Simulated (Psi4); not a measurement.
F2Sn, charge +2, singlet, at a GFN2-xTB geometry of the parent state (such geometries of metal compounds can be far from the true shape) (a state made from the parent by changing its charge) (core potentials on Sn).

Here is a job for Psi4.
```
memory 2 GB

molecule mol {
2 1
  Sn    0.014498   -0.007772    0.343403
  F     0.740680    1.442002   -0.954720
  F    -0.821226   -1.398822   -0.953076
}

set basis def2-sv(p)
set reference rks

energy('tpss')
print_variables()
```

Task: What does this run give for the nuclear repulsion energy, total energy, number of basis functions?

Result: 
```json
{
  "nuclear_repulsion_energy": "114.1100 Eh",
  "total_energy": "-412.7123 Eh",
  "number_of_basis_functions": "54"
}
```
